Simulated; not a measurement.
Starting geometry of a relaxation: [BHF]+, start shape: bent 120.

```xyz
3

B      0.0745     0.0000    -0.4237
H      1.0636     0.0000     0.1473
F     -1.1381     0.0000     0.2764
```
Charge +1, spin multiplicity 1.

The numbers are results of frozen-core CCSD(T)/6-31G, restricted, not measurements.

After 6 energy evaluations the energy has fallen by 33.7 kcal/mol and the intended bonds are there, in a shape that is linear. The end point (C∞v): minimum.

Final geometry:
Bonds (Å): B1–H2 1.182, B1–F3 1.268; angles (°): H2–B1–F3 180.0.

The T1 diagnostic is 0.023, a warning sign for a single-reference method. Bonds are judged by distance (1.2 times the sum of covalent radii, 1.32 for bridging hydrogen, 1.5 where pieces are held stiffly; atoms across a flat four-ring of two O, N, S or halogen bridges, and doubly bridged s-block atoms, are not joined).
